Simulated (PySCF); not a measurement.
The PySCF input:
```python
from pyscf import gto, scf, dft

mol = gto.M(
    atom='''
O     0.07094020    0.00288768    0.03133554
H    -0.02512652    0.80502202   -0.52984156
H     0.02737561   -0.82471664   -0.49851471
H    -0.56977067   -0.00340678    0.77767195
''',
    basis='sto-3g',
    charge=1,
    verbose=3,
)

mf = dft.RKS(mol)
mf.xc = 'scan'
mf.kernel()
```

Question: Predict the HOMO energy from PySCF with SCAN/STO-3G.

Answer: -17.03 eV

Question: Predict the Mulliken (on the basis functions themselves) charges in atom order from SCAN/STO-3G.

Answer: O1 -0.25, H2 0.42, H3 0.42, H4 0.42

Question: What is the computed HOMO-LUMO gap (SCAN/STO-3G)?

Answer: 12.84 eV

Question: What is the computed nuclear repulsion energy (SCAN/STO-3G)?

Answer: 13.8848 Eh
